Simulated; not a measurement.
Gas-phase electronic energies from the program, PBE0-D4/def2-TZVP geometries. CCSD(T)/CBS is the MP2 limit (def2-TZVPP, def2-QZVPP) plus CCSD(T) − MP2 in def2-TZVPP, frozen cores. Functionals use def2-TZVPP. B3LYP here is the variant with VWN-RPA as its local correlation; programs differ in this. For Ge outer-core shells are correlated without core-valence functions, which leaves a few kJ/mol of doubt a bond. Scalar relativity is left out up to krypton.

`BC(B)[SiH3]` + `C[N](C)[GeH3]` → `BN(C)C` + `B[CH]([SiH3])[GeH3]`  (redistribution)

`BC(B)[SiH3]`:

Z-matrix (Å, degrees):
```
Si
C 1 1.911
B 1 2.450 2 39.0
H 1 1.480 2 112.2 3 -96.5
H 1 1.494 2 109.3 3 23.9
H 1 1.483 2 107.6 3 140.8
B 2 1.530 1 107.2 3 115.2
H 2 1.091 1 108.2 3 -117.3
H 3 1.196 1 121.5 2 106.3
H 3 1.199 1 95.0 2 -124.4
H 7 1.198 2 120.8 1 124.7
H 7 1.197 2 120.0 1 -56.5
```

`C[N](C)[GeH3]`:

Z-matrix (Å, degrees):
```
C
N 1 1.443
H 1 1.104 2 113.6
H 1 1.097 2 109.9 3 -120.1
H 1 1.093 2 110.5 3 121.5
C 2 1.443 1 112.5 3 61.1
Ge 2 1.840 1 116.7 3 -77.9
H 6 1.093 2 110.5 1 177.5
H 6 1.097 2 109.9 1 59.0
H 6 1.104 2 113.6 1 -61.1
H 7 1.536 2 107.0 1 -171.4
H 7 1.550 2 112.8 1 68.6
H 7 1.536 2 107.0 1 -51.4
```

`BN(C)C`:

Cartesian coordinates in Å:
```
B -0.953 0.730 -1.027
N -0.118 0.090 -0.127
C 1.141 -0.515 -0.499
C -0.416 -0.041 1.281
H -1.979 1.203 -0.631
H -0.627 0.791 -2.178
H 1.972 -0.056 0.049
H 1.311 -0.386 -1.567
H 1.143 -1.586 -0.268
H 0.362 0.434 1.891
H -1.371 0.431 1.502
H -0.466 -1.096 1.573
```

`B[CH]([SiH3])[GeH3]`:

```xyz
13

B     0.360   -0.556   -1.542
C    -0.475   -0.377   -0.274
Si   -1.100    1.346    0.099
Ge    0.946   -0.788    1.066
H     1.189    0.265   -1.831
H     0.256   -1.532   -2.230
H    -1.254   -1.129   -0.129
H    -1.538    1.460    1.518
H    -2.264    1.676   -0.766
H    -0.016    2.331   -0.146
H     1.616    0.517    1.518
H     2.014   -1.723    0.469
H     0.265   -1.491    2.249
```

| level | ΔE (kJ/mol) | difference from CCSD(T)/CBS |
| --- | --- | --- |
| PBE-D4 | -130.7 | 4.0 |
| r2SCAN-D4 | -129.6 | 5.1 |
| PBE0-D4 | -131.1 | 3.6 |
| B3LYP-D4 | -134.5 | 0.2 |
| ωB97X-V | -129.2 | 5.5 |
| PBE | -130.9 | 3.8 |
| r2SCAN | -129.7 | 5.0 |
| PBE0 | -131.2 | 3.5 |
| HF/def2-TZVPP | -130.7 | 4.0 |
| SCS-MP2/def2-TZVPP | -134.0 | 0.7 |
| CCSD/def2-TZVPP | -135.0 | -0.3 |
| CCSD(T)/def2-TZVPP | -135.4 | -0.7 |
| HF/def2-QZVPP | -129.9 | 4.8 |
| MP2/def2-QZVPP | -133.8 | 0.9 |
| SCS-MP2/def2-QZVPP | -133.5 | 1.2 |
| HF/CBS(def2) | -129.7 | 5.0 |
| CCSD(T)/CBS | -134.7 | 0 |

Largest T1 diagnostic among the species: 0.012.

In def2-TZVPP, CCSD(T) changes the Hartree–Fock value by −4.6 kJ/mol (the triples alone add −0.4 kJ/mol) and MP2 changes it by −3.8 kJ/mol.

CCSD(T)/CBS has its own doubt, a few kJ/mol and more with outer-core shells, so smaller differences from it don't rank the levels.

Wall-clock times of runs on species here (12 to 13 atoms): PBE-D4/def2-TZVPP single point (4 runs), 1.9 to 6.5 s each; B3LYP-D4/def2-TZVPP single point (4 runs), 2.9 to 9.5 s each; r2SCAN-D4/def2-TZVPP single point (4 runs), 2.8 to 10 s each; PBE0-D4/def2-TZVP relaxation (4 runs), 28 to 96 s each; MP2/def2-QZVPP single point (4 runs), 13 to 55 s each; CCSD(T)/def2-TZVPP single point (4 runs), 2.1 to 5 min each. They ran on 2 to 4 threads of AMD EPYC 9R45 or Arm Neoverse V1 (where recorded). Some hosts were shared, and the program was a development build.
